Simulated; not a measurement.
Reaction (substitution at a C–S bond): `C=CSC` + `O[Si](O)(O)O` → `C=CO[Si](O)(O)O` + CH₃SH

Program: an electronic-structure code. Geometries: PBE0-D4/def2-TZVP. ΔE: electronic, gas phase. CCSD(T)/CBS adds triple-zeta CCSD(T) − MP2 to the extrapolated MP2 energy (def2 sets, frozen cores). This one scheme is used for every species. Functionals use def2-TZVPP. B3LYP here is the variant with VWN-RPA as its local correlation; programs differ in this. Each species was taken in one conformer, which may not be the lowest.

`C=CSC`:

```xyz
10

C     0.302   -1.179   -1.740
C     0.333   -0.300   -0.745
S     0.082   -0.707    0.931
C    -0.401    0.896    1.586
H     0.545   -0.873   -2.750
H     0.050   -2.221   -1.579
H     0.581    0.742   -0.933
H    -1.359    1.221    1.178
H    -0.498    0.776    2.666
H     0.366    1.645    1.386
```

`O[Si](O)(O)O`:

Cartesian coordinates in Å:
```
O 0.739 1.204 0.815
Si 0.000 0.000 0.000
O -0.209 0.538 -1.526
O -1.478 -0.424 0.544
O 0.947 -1.317 0.167
H 0.476 2.098 0.591
H -0.866 0.083 -2.054
H -1.504 -1.013 1.299
H 1.894 -1.168 0.164
```

`C=CO[Si](O)(O)O`:

Z-matrix (Å, degrees):
```
Si
O 1 1.627
O 1 1.628 2 107.3
O 1 1.639 2 115.2 3 116.9
O 1 1.624 2 107.4 3 -124.5
H 2 0.958 1 117.2 3 -38.7
H 3 0.958 1 117.4 2 162.8
C 4 1.355 1 129.5 2 59.4
H 5 0.958 1 117.3 2 39.5
C 8 1.325 4 126.7 1 -10.8
H 8 1.086 4 111.4 1 169.8
H 10 1.083 8 122.6 4 0.4
H 10 1.081 8 119.0 4 -179.7
```

CH₃SH:

Z-matrix (Å, degrees):
```
C
S 1 1.806
H 1 1.089 2 111.5
H 1 1.089 2 111.5 3 -123.8
H 1 1.090 2 106.2 3 118.1
H 2 1.342 1 97.1 3 61.9
```

```tsv
level	ΔE (kJ/mol)	difference from CCSD(T)/CBS
PBE0-D4	37.4	-3.1
B3LYP-D4	32.1	-8.4
ωB97M-V	34.0	-6.5
B2PLYP	38.1	-2.4
MP2/def2-TZVPP	45.5	5.0
CCSD/def2-TZVPP	34.4	-6.1
MP2/def2-QZVPP	47.6	7.1
SCS-MP2/def2-QZVPP	42.4	1.9
MP2/CBS(def2)	49.3	8.8
CCSD/CBS(def2)	38.3	-2.2
CCSD(T)/CBS	40.5	0
```

Largest T1 diagnostic among the species: 0.012.

The D4 term adds −3.2 kJ/mol with B3LYP and −2.2 kJ/mol with PBE0; it sums over pairs of atoms, weighted by their polarisabilities, and B3LYP, whose exchange is more repulsive, gets the larger term. In def2-TZVPP, CCSD(T) changes the Hartree–Fock value by +11.7 kJ/mol (the triples alone add +2.2 kJ/mol) and MP2 changes it by +20.5 kJ/mol.

CCSD(T)/CBS has its own doubt, a few kJ/mol and more with outer-core shells, so smaller differences from it don't rank the levels.

Wall-clock times of runs on species here (6 to 13 atoms): PBE0-D4/def2-TZVPP single point (4 runs), 0.35 to 5 s each on 2 to 4 threads, plus one NVIDIA H100 GPU for one of the runs; CCSD(T)/def2-TZVPP single point (4 runs), 1.4 to 75 s each on 2 to 4 threads, plus one NVIDIA H100 GPU for 2 of the runs; MP2/def2-QZVPP single point (2 runs), 5.5 to 26 s each on 2 threads, plus one NVIDIA H100 GPU for one of the runs; PBE0-D4/def2-TZVP vibrational analysis (3 runs), 7.5 s to 4.1 min each on 2 to 4 threads. They ran on AMD EPYC 7R13 or Intel Xeon 6975P-C (where recorded). Some hosts and some GPUs were shared, so the times are rough. The program was a development build.
